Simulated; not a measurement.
Consider the cleavage of the Ge–Si bond: `CO[SiH](C)[GeH3]` + `NC(=O)S` → `O=C(S)[NH][GeH3]` + `CO[SiH2]C`.

Computed with an electronic-structure code on PBE0-D4/def2-TZVP structures; ΔE is electronic, products minus reactants. CBS: MP2 limit from def2 TZ/QZ plus the TZ coupled-cluster correction, frozen cores. DFT in def2-TZVPP. B3LYP here is the variant with VWN-RPA as its local correlation; programs differ in this. For Ge outer-core shells are correlated without core-valence functions, which leaves a few kJ/mol of doubt a bond. Scalar relativity is left out up to krypton. Each species was taken in one conformer, which may not be the lowest.

`CO[SiH](C)[GeH3]`:

```xyz
15

C    -0.720   -1.150    1.931
O    -0.716   -1.121    0.524
Si   -0.463    0.257   -0.346
C    -0.685   -0.185   -2.137
Ge    1.718    1.148    0.067
H    -0.987   -2.158    2.252
H    -1.451   -0.447    2.347
H     0.267   -0.906    2.342
H    -1.457    1.293    0.073
H    -0.557    0.697   -2.769
H     0.045   -0.937   -2.445
H    -1.687   -0.587   -2.308
H     1.959    1.441    1.560
H     1.911    2.475   -0.693
H     2.823    0.180   -0.397
```

`NC(=O)S`:

Z-matrix (Å, degrees):
```
N
C 1 1.357
H 1 1.003 2 121.6
H 1 1.007 2 115.9 3 155.6
O 2 1.202 1 124.3 3 -164.2
S 2 1.794 1 116.6 3 17.0
H 6 1.343 2 98.6 1 5.4
```

`O=C(S)[NH][GeH3]`:

Cartesian coordinates in Å:
```
O 0.695 -1.456 -0.498
C -0.320 -1.024 -0.004
S -1.710 -2.068 0.447
N -0.516 0.285 0.261
Ge 0.853 1.482 -0.161
H -1.099 -3.186 0.031
H -1.389 0.571 0.674
H 2.100 1.120 0.648
H 0.277 2.838 0.271
H 1.109 1.437 -1.669
```

`CO[SiH2]C`:

Cartesian coordinates in Å:
```
C 1.404 0.994 -0.806
O 0.938 -0.332 -0.856
Si 0.033 -1.008 0.341
C -1.649 -0.221 0.497
H 2.109 1.143 -1.625
H 1.922 1.206 0.138
H 0.585 1.715 -0.922
H 0.753 -0.871 1.642
H -0.085 -2.442 -0.019
H -1.575 0.836 0.768
H -2.226 -0.723 1.280
H -2.208 -0.298 -0.438
```

```json
{"level": "B3LYP-D4", "ΔE (eV)": "-0.07"}
{"level": "CAM-B3LYP-D4", "ΔE (eV)": "-0.13"}
{"level": "ωB97M-V", "ΔE (eV)": "-0.11"}
{"level": "B2PLYP", "ΔE (eV)": "-0.15"}
{"level": "revPBE", "ΔE (eV)": "0.06"}
{"level": "HF/def2-TZVPP", "ΔE (eV)": "-0.29"}
{"level": "SCS-MP2/def2-QZVPP", "ΔE (eV)": "-0.24"}
{"level": "MP2/CBS(def2)", "ΔE (eV)": "-0.17"}
```

Problem. What does CCSD(T)/CBS give? (An estimate is asked.)

Solution. The calculation gave: -0.12 eV. The listed levels differ from it by 0.05, -0.01, 0.01, -0.03, 0.18, -0.17, -0.12, -0.05 eV.

Largest T1 diagnostic among the species: 0.015.

Leaving LDA and LC-ωPBE aside and taking each functional with its dispersion term where it has one, the values, not all of them listed here, spread over 0.21 eV, from B2PLYP to PBE-D4. At CCSD(T), def2-SVP lies −0.15 eV from the extrapolated value and def2-TZVPP −0.05 eV. From PBE to PBE0 (25 % exact exchange), in def2-TZVPP and without D4, ΔE moves by −0.05 eV.

CCSD(T)/CBS has its own doubt, a few kJ/mol and more with outer-core shells, so smaller differences from it don't rank the levels.

Wall-clock times of runs on species here (7 to 15 atoms): PBE-D4/def2-TZVPP single point (4 runs), 1.8 to 3 s each; PBE0-D4/def2-TZVPP single point (4 runs), 2.1 to 4.1 s each; B3LYP-D4/def2-TZVPP single point (4 runs), 2.7 to 6.5 s each; wB97M-V/def2-TZVPP single point (4 runs), 7 to 15 s each; PBE0-D4/def2-TZVP relaxation (4 runs), 20 to 40 s each; CCSD(T)/def2-TZVPP single point (4 runs), 36 s to 6.4 min each. They ran on 2 to 8 threads of Arm Neoverse V1 or Arm Neoverse V2. The hosts were shared, and the program was a development build.
